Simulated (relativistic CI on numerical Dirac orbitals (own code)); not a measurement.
Level scheme of W IV

The calculated numbers come from this model: Dirac-Coulomb-Breit CI, KLI orbitals optimised for each configuration, model QED (radiative potential, 1s self-energy scaled to tabulated hydrogen-like ionisation energies), valence Slater integrals scaled by 0.85, configuration energies shifted to the measured levels that pair with them (semi-empirical) (own radial code, finite nucleus).

CI space (outside the closed core [Kr] 4d10 5s2): 4f¹⁴5p⁶5d³, 4f¹⁴5p⁶5d²6s, 4f¹⁴5p⁶5d²6p, 4f¹⁴5p⁶5d6s², 4f¹⁴5p⁶5d²5f, 4f¹⁴5p⁶5d6s6p, 4f¹⁴5p⁶5d²5g, 4f¹⁴5p⁶5d²6d, 4f¹⁴5p⁶5d²7s, 4f¹⁴5p⁶5d5f², 4f¹⁴5p⁶5d²7p, 4f¹⁴5p⁶5d6p², 4f¹⁴5p⁵5d⁴, 4f¹⁴5p⁶5d²7d, 4f¹⁴5p⁶5d6s7s, 4f¹⁴5p⁶5d²6f, 4f¹⁴5p⁶5d5g², 4f¹⁴5p⁶5d5f6s, 4f¹⁴5p⁶5d²7f, 4f¹³5p⁶5d⁴, 4f¹²5p⁶5d⁵, 4f¹⁴5p⁶5d5g6s, 4f¹⁴5p⁶5d6p7s, 4f¹⁴5p⁶5d5f6p, 4f¹³5p⁶5d³6s, 4f¹⁴5p⁴5d⁵, 4f¹⁴5p⁵5d³5f, 4f¹⁴5p⁵5d³5g. Levels of other configurations are missing.

| No. | Configuration | Term | J | E (cm⁻¹) | % | Landé g | jj configuration (%) |
| --- | --- | --- | --- | --- | --- | --- | --- |
| 41 | 5d²(3F)6p | ⁴F° | 5/2 | 94898.5 | 38 | 1.073 | 5d3/2 5d5/2 6p1/2 (94) |
| 42 | 5d²(3F)6p | ⁴F° | 5/2 | 98768.5 | 38 | 0.935 | 5d3/2^2 6p3/2 (56) |
| 43 | 5d²(3F)6p | ⁴G° | 9/2 | 99028.3 | 59 | 1.179 | 5d3/2 5d5/2 6p1/2 (44) |
| 44 | 5d²(3P)6p | ⁴D° | 1/2 | 99335.8 | 68 | 0.465 | 5d3/2^2 6p1/2 (52) |
| 45 | 5d²(3F)6p | ²D° | 3/2 | 100032.0 | 57 | 0.783 | 5d3/2^2 6p3/2 (61) |
| 46 | 5d²(3F)6p | ⁴F° | 7/2 | 100361.7 | 47 | 1.222 | 5d5/2^2 6p1/2 (41) |
| 47 | 5d²(3P)6p | ⁴D° | 3/2 | 100861.4 | 39 | 1.180 | 5d3/2 5d5/2 6p1/2 (53) |
| 48 | 5d²(3P)6p | ²S° | 1/2 | 101774.4 | 48 | 1.693 | 5d3/2 5d5/2 6p1/2 (69) |
| 49 | 5d²(3F)6p | ²F° | 7/2 | 102910.7 | 29 | 1.156 | 5d3/2^2 6p3/2 (45) |
| 50 | 5d²(3F)6p | ⁴D° | 5/2 | 103411.3 | 57 | 1.210 | 5d3/2 5d5/2 6p1/2 (49) |
| 51 | 5d²(3F)6p | ⁴D° | 1/2 | 103865.1 | 81 | 0.155 | 5d3/2^2 6p3/2 (49) |
| 52 | 5d²(3P)6p | ⁴D° | 3/2 | 104270.9 | 47 | 1.350 | 5d3/2 5d5/2 6p1/2 (72) |
| 53 | 5d²(3F)6p | ⁴G° | 9/2 | 104912.0 | 41 | 1.190 | 5d3/2 5d5/2 6p3/2 (82) |
| 54 | 5d²(3F)6p | ²F° | 5/2 | 106415.7 | 37 | 1.075 | 5d3/2 5d5/2 6p3/2 (59) |
| 55 | 5d²(3F)6p | ²G° | 7/2 | 106518.2 | 55 | 1.031 | 5d3/2 5d5/2 6p3/2 (74) |
| 56 | 5d²(3F)6p | ⁴G° | 11/2 | 108240.5 | 96 | 1.266 | 5d5/2^2 6p3/2 (62) |
| 57 | 5d²(3F)6p | ⁴D° | 3/2 | 108564.1 | 73 | 1.102 | 5d3/2 5d5/2 6p3/2 (68) |
| 58 | 5d²(1D)6p | ²F° | 7/2 | 108583.4 | 57 | 1.183 | 5d3/2 5d5/2 6p3/2 (43) |
| 59 | 5d²(3P)6p | ⁴S° | 3/2 | 109825.5 | 51 | 1.546 | 5d5/2^2 6p1/2 (67) |
| 60 | 5d²(1G)6p | ²H° | 9/2 | 110033.6 | 41 | 1.114 | 5d3/2 5d5/2 6p1/2 (33) |
| 61 | 5d²(1D)6p | ²F° | 5/2 | 110466.6 | 59 | 1.034 | 5d5/2^2 6p1/2 (52) |
| 62 | 5d²(1G)6p | ²G° | 7/2 | 111369.4 | 56 | 1.073 | 5d3/2 5d5/2 6p3/2 (39) |
| 63 | 5d²(1D)6p | ²P° | 1/2 | 112569.5 | 41 | 1.461 | 5d3/2 5d5/2 6p3/2 (82) |
| 64 | 5d²(3P)6p | ⁴D° | 5/2 | 113037.2 | 48 | 1.271 | 5d3/2 5d5/2 6p3/2 (54) |
| 65 | 5d²(3P)6p | ⁴P° | 3/2 | 113397.5 | 59 | 1.558 | 5d3/2^2 6p3/2 (38) |
| 66 | 5d²(1D)6p | ²D° | 5/2 | 114613.9 | 36 | 1.316 | 5d3/2 5d5/2 6p3/2 (77) |
| 67 | 5d²(3F)6p | ²G° | 9/2 | 114967.6 | 82 | 1.123 | 5d3/2 5d5/2 6p3/2 (36) |
| 68 | 5d²(3P)6p | ⁴D° | 7/2 | 115668.2 | 53 | 1.276 | 5d3/2 5d5/2 6p3/2 (67) |
| 69 | 5d²(1D)6p | ²P° | 3/2 | 115998.1 | 36 | 1.226 | 5d3/2 5d5/2 6p3/2 (57) |
| 70 | 5d²(1D)6p | ²P° | 1/2 | 117089.6 | 41 | 1.535 | 5d5/2^2 6p3/2 (47) |
| 71 | 5d²(1D)6p | ²D° | 5/2 | 118385.3 | 56 | 1.320 | 5d3/2 5d5/2 6p3/2 (50) |
| 72 | 5d²(3P)6p | ²D° | 3/2 | 118755.7 | 64 | 0.994 | 5d3/2 5d5/2 6p3/2 (58) |
| 73 | 5d²(1G)6p | ²G° | 9/2 | 119175.5 | 51 | 1.030 | 5d3/2 5d5/2 6p3/2 (59) |
| 74 | 5d²(1D)6p | ²F° | 7/2 | 120623.0 | 47 | 1.217 | 5d5/2^2 6p3/2 (91) |
| 75 | 5d²(3P)6p | ²P° | 1/2 | 121736.0 | 79 | 0.674 | 5d3/2 5d5/2 6p3/2 (44) |
| 76 | 5d²(1G)6p | ²H° | 11/2 | 122234.2 | 95 | 1.098 | 5d3/2 5d5/2 6p3/2 (62) |
| 77 | 5d²(3P)6p | ²D° | 5/2 | 122341.7 | 43 | 1.247 | 5d5/2^2 6p3/2 (50) |
| 78 | 5d²(1G)6p | ²F° | 7/2 | 123179.7 | 66 | 1.113 | 5d5/2^2 6p3/2 (44) |
| 79 | 5d²(3P)6p | ²P° | 3/2 | 125067.5 | 58 | 1.210 | 5d5/2^2 6p3/2 (64) |
| 80 | 5d²(1G)6p | ²F° | 5/2 | 126269.0 | 72 | 0.949 | 5d5/2^2 6p3/2 (53) |
| 81 | 4f¹⁴5p⁶5d6s6p‡ | ⁴F° | 3/2 | 127083.6 | 80 | 0.520 | 5d3/2 6s 6p1/2 (87) |
| 82 | 4f¹⁴5p⁶5d6s6p‡ | ⁴F° | 5/2 | 130802.5 | 73 | 1.072 | 5d3/2 6s 6p1/2 (57) |
| 83 | 4f¹⁴5p⁶5d6s6p‡ | ⁴D° | 1/2 | 131365.0 | 87 | 0.123 | 5d3/2 6s 6p1/2 (68) |
| 84 | 4f¹⁴5p⁶5d6s6p‡ | ⁴D° | 3/2 | 133075.3 | 70 | 1.192 | 5d3/2 6s 6p1/2 (58) |
| 85 | 5d²(1S)6p | ²P° | 1/2 | 134736.9 | 95 | 0.668 | 5d5/2^2 6p1/2 (69) |
| 86 | 4f¹⁴5p⁶5d6s6p‡ | ⁴D° | 5/2 | 137021.4 | 62 | 1.389 | 5d5/2 6s 6p1/2 (68) |
| 87 | 4f¹⁴5p⁶5d6s6p‡ | ⁴F° | 7/2 | 137150.5 | 76 | 1.274 | 5d5/2 6s 6p1/2 (62) |
| 88 | 4f¹⁴5p⁶5d6s6p‡ | ²D° | 5/2 | 140462.2 | 36 | 1.269 | 5d3/2 6s 6p3/2 (69) |
| 89 | 4f¹⁴5p⁶5d6s6p‡ | ⁴P° | 3/2 | 142344.7 | 41 | 1.293 | 5d3/2 6s 6p3/2 (53) |
| 90 | 4f¹⁴5p⁶5d6s6p‡ | ⁴D° | 7/2 | 142522.6 | 71 | 1.367 | 5d3/2 6s 6p3/2 (48) |
| 91 | 5d²(1S)6p | ²P° | 3/2 | 142997.6 | 69 | 1.409 | 5d5/2^2 6p3/2 (54) |
| 92 | 4f¹⁴5p⁶5d6s6p‡ | ⁴P° | 1/2 | 143387.4 | 93 | 2.519 | 5d3/2 6s 6p3/2 (95) |
| 93 | 4f¹⁴5p⁶5d6s6p‡ | ²D° | 3/2 | 143658.6 | 43 | 1.086 | 5d5/2 6s 6p1/2 (32) |
| 94 | 4f¹⁴5p⁶5d6s6p‡ | ⁴F° | 9/2 | 145899.1 | 99 | 1.334 | 5d5/2 6s 6p3/2 (99) |
| 95 | 4f¹⁴5p⁶5d6s6p‡ | ⁴P° | 5/2 | 146533.0 | 41 | 1.237 | 5d5/2 6s 6p1/2 (53) |
| 96 | 4f¹⁴5p⁶5d6s6p‡ | ²F° | 5/2 | 152574.9 | 50 | 1.082 | 5d5/2 6s 6p3/2 (70) |
| 97 | 4f¹⁴5p⁶5d6s6p‡ | ²F° | 7/2 | 154987.5 | 88 | 1.165 | 5d5/2 6s 6p3/2 (57) |
| 98 | 4f¹⁴5p⁶5d6s6p‡ | ²P° | 3/2 | 155405.2 | 60 | 1.268 | 5d5/2 6s 6p3/2 (73) |
| 99 | 4f¹⁴5p⁶5d6s6p‡ | ²P° | 1/2 | 159116.6 | 90 | 0.708 | 5d5/2 6s 6p3/2 (90) |
| 100 | 4f¹⁴5p⁶5d6s6p‡ | ²D° | 3/2 | 163641.6 | 78 | 0.859 | 5d3/2 6s 6p3/2 (64) |
| 101 | 5d²(3F)6d‡ | ⁴G | 5/2 | 164678.4 | 58 | 0.716 | 5d3/2^2 6d3/2 (87) |
| 102 | 4f¹⁴5p⁶5d6s6p‡ | ²F° | 5/2 | 164681.1 | 78 | 0.893 | 5d3/2 6s 6p3/2 (74) |
| 103 | 5d²(3F)6d‡ | ⁴H | 7/2 | 165226.8 | 76 | 0.729 | 5d3/2^2 6d3/2 (88) |
| 104 | 5d²(3F)6d‡ | ⁴D | 1/2 | 165615.7 | 49 | 0.387 | 5d3/2^2 6d3/2 (89) |
| 105 | 5d²(3F)6d‡ | ²F | 5/2 | 167583.2 | 30 | 0.954 | 5d3/2^2 6d5/2 (78) |
| 106 | 5d²(3F)6d‡ | ⁴G | 7/2 | 167774.8 | 66 | 1.001 | 5d3/2^2 6d5/2 (72) |
| 107 | 5d²(3F)6d‡ | ⁴D | 3/2 | 167999.8 | 52 | 0.984 | 5d3/2^2 6d5/2 (60) |
| 108 | 5d²(3F)6d‡ | ⁴H | 9/2 | 168108.5 | 63 | 0.999 | 5d3/2^2 6d5/2 (73) |
| 109 | 5d²(3F)7s‡ | ⁴F | 3/2 | 168130.9 | 68 | 0.639 | 5d3/2^2 7s (66) |
| 110 | 5d²(3F)6d‡ | ⁴P | 1/2 | 168672.9 | 60 | 1.913 | 5d3/2^2 6d5/2 (80) |

Energies count from the lowest computed level; ° marks odd parity. Percentages are summed over parent terms; the parents shown are those of the largest component, closed shells are left out there. Filled j subshells are mostly left out of the jj labels. ‡ marks configurations that were not tied to measured data.

The mean weight of the leading LS term, summed over parents, in these 70 levels is 60 %, and that of the leading jj configuration (from the same eigenvectors) 63 %.

Configurations with paired levels, all but the ground configuration, were shifted by the median error of the pairs that the fit used. It passed over far pairs, so a shift can rest on a single level. Where that level is wrongly paired or wrongly tabulated, the shifted configuration takes over the error and still seems to agree. The other configurations borrow a shift and can be off by several thousand cm⁻¹ or more. Rates follow the energies as ν³ (E1, M1) or ν⁵ (E2). Over the whole run, shown here or not, 41 excited levels up to 115423 cm⁻¹ could be paired with measured ones (the extract of the measured tables used here holds 66 up to that energy). Computed and measured energies differ by 1042 cm⁻¹ on average and 23239 at most. Of these pairs 12 are doubtful; for the other 29 the mean difference is 459 cm⁻¹ and the largest 2111. The shifts were fitted to measured levels, so these figures are no test of a prediction. Levels without a partner can miss by more.

The 5 pairs that miss most, in cm⁻¹ above the ground level. Purity is the weight of the leading LS term in the computed level. A pair is called doubtful where the pairing or the tabulated value may be wrong.

| Level | Measured | Computed | Miss | Purity (%) | Paired by | Pairing |
| --- | --- | --- | --- | --- | --- | --- |
| 4f¹⁴5p⁶5d³ ²D3/2 | 18519 | 41758 | +23239 | 96 | term and order | doubtful: the name repeats in the configuration |
| 4f¹⁴5p⁶5d³ ²D5/2 | 22766 | 21586 | -1181 | 80 | term and order | no doubt found |
| 4f¹⁴5p⁶5d³ ²D5/2 | 43287 | 41176 | -2111 | 86 | term and order | no doubt found |
| 4f¹⁴5p⁶5d²6p ⁴G°5/2 | 85290 | 86255 | +965 | 64 | term | doubtful: the computed level holds only 64 % of that term |
| 4f¹⁴5p⁶5d²6p ²G°7/2 | 108872 | 111369 | +2497 | 56 | term and parent | doubtful: the computed level holds only 56 % of that term |

Measured levels: as listed in J. Phys. B 45, 035001 (2012).

LS names give the leading component of a level, which can be under half, so a name can repeat, a term be missing and a line seem to break the LS rules.

The calculation behind this took 23 s of wall time on one thread of Arm Neoverse V1. The host was shared with other jobs.
